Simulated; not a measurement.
Input (CCSD(T)/aug-cc-pVDZ):

Input:
```yaml
crystal:
  periodic: [false, false, false]
  atoms:
    - {symbol: O, position_ang: [-1.70661122, 0.00559744, -0.04848578]}
    - {symbol: C, position_ang: [-0.62544763, -0.50963170, 0.24798148]}
    - {symbol: C, position_ang: [0.73169644, 0.18445807, -0.07625975]}
    - {symbol: O, position_ang: [1.85185944, 0.12879404, -0.01743342]}
    - {symbol: H, position_ang: [-1.79947861, 0.87590996, -0.50297673]}
basis:
  gaussian:
    orbitals: aug-cc-pVDZ
total_charge: 1
magnetization: {spin_polarized: false}
correlation: {method: ccsd_t, electrons: outside_noble_gas}
output: {forces: true}
```

End of the output:

```
integrals: 0.13 GiB planned
1001 factors; integrals over basis functions are off by at most 7.4e-4 eV
mean field: 0.26 GiB planned
mean field evaluation 1: about -6134.9895 eV, gradient 5.4e1 eV
mean field evaluation 2: about -6134.9929 eV, gradient 5.4e1 eV
mean field evaluation 4: about -6140.2557 eV, gradient 5.0e0 eV
mean field evaluation 8: about -6140.3469 eV, gradient 2.3e-1 eV
mean field evaluation 16: about -6140.3263 eV, gradient 2.3e0 eV
mean field -6140.34740090 eV, -225.6536049062 hartree, gradient 2.4e-6 eV, S^2 0.000000; 0 other end points of the search recorded, 0 dependent functions left out; unrestricted orbitals would lower it
4 core orbitals not correlated
reference -6140.34740090 eV, -225.6536049062 hartree; 10, 10 occupied and 87, 87 virtual orbitals, 1001 factors
densities: 0.61 GiB planned
second order -16.82214972 eV of doubles, -0.00000000 eV of singles
coupled cluster: 0.43 GiB planned
cycle   1  -16.41654941 eV  change    4.1e-1 eV  update   1.4e-1
cycle   2  -17.02587066 eV  change   -6.1e-1 eV  update   5.0e-2
cycle   3  -17.23276167 eV  change   -2.1e-1 eV  update   2.6e-2
cycle   4  -17.21657441 eV  change    1.6e-2 eV  update   7.0e-3
cycle   5  -17.21426339 eV  change    2.3e-3 eV  update   3.0e-3
cycle   6  -17.21631749 eV  change   -2.1e-3 eV  update   1.4e-3
cycle   7  -17.21525618 eV  change    1.1e-3 eV  update   6.5e-4
cycle   8  -17.21508420 eV  change    1.7e-4 eV  update   2.2e-4
cycle   9  -17.21522190 eV  change   -1.4e-4 eV  update   1.1e-4
cycle  10  -17.21520253 eV  change    1.9e-5 eV  update   3.7e-5
cycle  11  -17.21521819 eV  change   -1.6e-5 eV  update   1.6e-5
cycle  12  -17.21523602 eV  change   -1.8e-5 eV  update   5.1e-6
cycle  13  -17.21523547 eV  change    5.5e-7 eV  update   2.0e-6
coupled cluster: 0.43 GiB planned
perturbative correction -0.77340719 eV, -0.0284221898 hartree
the calculation of the forces begins
Total energy: -6158.33604356 eV, -226.3146753306 hartree
Atom 0 at    -1.706611     0.005597    -0.048486 Å, force    -1.598587     0.641374    -0.375801 eV/Å
Atom 1 at    -0.625448    -0.509632     0.247981 Å, force     0.813866    -1.112250     0.599401 eV/Å
Atom 2 at     0.731696     0.184458    -0.076260 Å, force    -1.870583     0.542326    -0.331623 eV/Å
Atom 3 at     1.851859     0.128794    -0.017433 Å, force     2.513897    -0.122585     0.130805 eV/Å
Atom 4 at    -1.799479     0.875910    -0.502977 Å, force     0.141406     0.051135    -0.022781 eV/Å
Dipole moment:    -0.391848     0.452384    -0.245418 e Å
```

It need not be the lowest isomer of its formula.
